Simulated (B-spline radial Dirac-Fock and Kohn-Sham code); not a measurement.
# Magnetic form factor of the 5f shell of Fm⁶⁺

System: the Fm⁶⁺ ion, configuration [Rn] 5f8.

Method: Dirac-Fock orbitals of the configuration average with a finite nucleus. Computed with a radial B-spline solver. ⟨j_K⟩ is the integral of the 5f radial density with the spherical Bessel function j_K(4πsr), s = sin θ/λ.

Hund's rules give S = 3, L = 3, J = 6 for 5f8, so g = 1.500, and the dipole approximation is F = ⟨j0⟩ + C₂⟨j2⟩ with C₂ = (2 − g)/g = 0.333.

```
s (Å⁻¹)     ⟨j0⟩     ⟨j2⟩    ⟨j4⟩    ⟨j6⟩  F (dipole)
      0   1.0000   0.0000  0.0000  0.0000      1.0000
   0.08   0.9505   0.0196  0.0002  0.0000      0.9570
    0.1   0.9237   0.0300  0.0004  0.0000      0.9337
   0.13   0.8746   0.0487  0.0011  0.0000      0.8908
   0.16   0.8164   0.0702  0.0023  0.0001      0.8398
    0.2   0.7285   0.1012  0.0052  0.0002      0.7622
   0.24   0.6336   0.1324  0.0099  0.0005      0.6777
    0.3   0.4892   0.1742  0.0203  0.0016      0.5473
   0.38   0.3134   0.2122  0.0397  0.0048      0.3841
   0.47   0.1593   0.2253  0.0653  0.0117      0.2344
   0.58   0.0415   0.2053  0.0935  0.0245      0.1099
   0.72  -0.0190   0.1492  0.1138  0.0439      0.0307
   0.89  -0.0195   0.0775  0.1117  0.0634      0.0063
   1.11   0.0104   0.0177  0.0822  0.0729      0.0163
   1.38   0.0309  -0.0049  0.0397  0.0626      0.0293
```

Radial moments of the shell: ⟨r²⟩ = 1.077, ⟨r⁴⟩ = 1.989, ⟨r⁶⟩ = 5.866 in powers of bohr.
